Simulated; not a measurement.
Harmonic frequencies (cm⁻¹) at PBE0-D4/def2-TZVP from the program: 50, 124, 169, 202, 237, 344, 434, 465, 610, 646, 704, 800, 842, 858, 908, 918, 1038, 1583, 2140, 2207, 2231, 3596, 3690, 3881.

Each molecule was computed in one conformer, which needn't be the lowest.

(1) Which molecule is it?
A. `N[CH2][GeH3]`
B. `[NH2][Zn][CH2][TeH]`
C. `N[SiH2][AsH]O`
D. `F[SiH2]B[SiH3]`

Results:

(1) C.

Wall-clock times of runs on species here: PBE0-D4/def2-TZVP vibrational analysis (4 runs), 1.9 to 2.7 min each. They ran on 2 to 4 threads of Arm Neoverse V2 or Intel Xeon Platinum 8488C. Shared hosts; development build.
